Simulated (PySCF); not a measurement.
These are ωB97X-D3(BJ)/def2-TZVP // B3LYP-D3(BJ)/def2-SVP (PySCF) values and carry that method's errors. All species are isolated molecules in the gas phase. One relaxed conformer stands for a flexible species; it need not be the lowest. Excitations are Tamm–Dancoff values on a coarser integration grid. The basis has no diffuse functions, so Rydberg states are missing or too high.

Reference species (SMILES): `C[O][Ga]([O]C)[O]C` (neutral, multiplicity 1).

```yaml
HOMO–LUMO gap: 11.72 eV
S1 oscillator strength: 0.000
S1 excitation (TDA): 6.19 eV
S1–T1 gap (TDA): 0.35 eV
```

Changed species: `C[O][GaH2]` (2 of 3 OCH3 replaced by H; the reference has 0 of 3 OCH3 replaced by H).

Q: What does the change do to the HOMO–LUMO gap, S1 oscillator strength, S1 excitation (TDA) and S1–T1 gap (TDA)?

A: the HOMO–LUMO gap falls by 0.71 eV, to 11.01 eV; the S1 oscillator strength hardly moves; the S1 excitation (TDA) falls by 0.44 eV, to 5.75 eV; the S1–T1 gap (TDA) decreases by 0.07 eV, to 0.28 eV.
